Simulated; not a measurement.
Results at the PBE0-D4/def2-TZVP geometry: HOMO–LUMO gap (PBE/def2-TZVPP) 6.17 eV; HOMO energy (PBE0/def2-TZVPP) -8.70 eV; size of the dipole moment (ωB97M-V/def2-TZVPP) 1.12 D.

Question: Which molecule gave them?
A. `CO[Si](C)(O)Br`
B. `C[SiH](C)O[SiH3]`
C. `Cl[SiH2]Br`
D. `C=C[Si](N)([SiH3])[SiH3]`

Answer: C. The others give `CO[Si](C)(O)Br`: 6.77, -8.29, 1.51; `C[SiH](C)O[SiH3]`: 6.33, -8.29, 0.92; `C=C[Si](N)([SiH3])[SiH3]`: 4.48, -7.17, 1.81.

Wall-clock times of runs on species here: PBE0-D4/def2-TZVP relaxation (4 runs), 13 to 51 s each. They ran on 2 to 3 threads of AMD EPYC 7R13 (where recorded), plus one NVIDIA H100 GPU for 3 of the runs. Some shared hosts and GPUs; development build.
